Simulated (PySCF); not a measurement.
## Vertical ionisation of several complexes

Computed with PySCF 2.14.0, B3LYP, def2-SVP on the ligands and scalar-relativistic core potentials on the metal (def2; Stuttgart 1997 for actinides; CRENBL for Ra), no spin-orbit coupling, vacuum. One electron is taken off at the relaxed geometry; the lower of the one or two spin states computed is given. Charges are Mulliken's.

| compound | state | point group | M–first ligand (Å) | ionisation energy (eV) | −ε(HOMO) (eV) | state after | change of charge on M (e) | spin on M after (e) |
| --- | --- | --- | --- | --- | --- | --- | --- | --- |
| [Au(CN)2]− | singlet | D∞h | 2.020 | 5.92 | 3.46 | doublet | 0.68 | 0.84 |
| [OsO3Cl3]− | singlet | Cs | 1.730 | 5.54 | 3.39 | doublet | 0.03 | 0.02 |
| [WOF3]− | singlet | Cs | 1.731 | 3.04 | 0.63 | doublet | 0.64 | 1.05 |
| [Tl(OH)4]− | singlet | S4 | 2.172 | 4.34 | 2.19 | doublet | 0.19 | -0.09 |

(1) What follows for compound [AuF2]−, state singlet, point group D∞h, M–first ligand (Å) 1.971?

One start shape was tried for each compound. Distances are means of the shortest metal–ligand contacts. Open shells may have lower solutions than those found. Where the spin on M lies well between 0 and 1 the hole is shared, which such functionals overdo.

## Answers

(1) ionisation energy (eV): 4.19, −ε(HOMO) (eV): 1.32, state after: doublet, change of charge on M (e): 0.61, spin on M after (e): 0.46.

Cost: 14 timed runs behind this (inputs of 3 to 9 atoms) took 0.7 to 70 s of wall time each (median 9.7 s), on 2 threads of various AMD EPYC, Arm Neoverse and Intel Xeon processors. The hosts were shared with other jobs, which can slow a run.
